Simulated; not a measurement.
Compare A (`CB[SiH](C)F`) with its isomer B (`B[SiH](F)CC`).

Gas-phase electronic energies from the program, PBE0-D4/def2-TZVP geometries. CCSD(T)/CBS adds triple-zeta CCSD(T) − MP2 to the extrapolated MP2 energy (def2 sets, frozen cores). Functionals use def2-TZVPP. B3LYP here is the variant with VWN-RPA as its local correlation; programs differ in this. One conformer a species, not always the lowest.

Problem. Which is lower in electronic energy at CCSD(T)/CBS, and by how much? (Best estimate.)

Solution. Computed: A, by 14.6 kcal/mol.

Problem. Give E(B) − E(A) in kcal/mol with HF/def2-TZVPP, r2SCAN-D4, ωB97M-V, CCSD/def2-TZVPP, B3LYP-D4, PBE0-D4, MP2/def2-TZVPP. (Best estimate.)

Solution. The program gave: HF/def2-TZVPP 13.2, r2SCAN-D4 16.4, ωB97M-V 15.4, CCSD/def2-TZVPP 14.1, B3LYP-D4 15.3, PBE0-D4 15.8, MP2/def2-TZVPP 14.7. None reverses the order clearly.

Largest T1 diagnostic: 0.011.

In def2-TZVPP, CCSD(T) changes the Hartree–Fock value by +1.1 kcal/mol (the triples alone add +0.2 kcal/mol) and MP2 changes it by +1.5 kcal/mol.

Wall-clock times of runs on species here (13 atoms): PBE0-D4/def2-TZVPP single point (2 runs), 2.7 to 3.2 s each; CCSD(T)/def2-TZVPP single point (2 runs), 3.1 to 3.5 min each. They ran on 4 threads of Arm Neoverse V1 or Arm Neoverse V2. The hosts were shared, and the program was a development build.
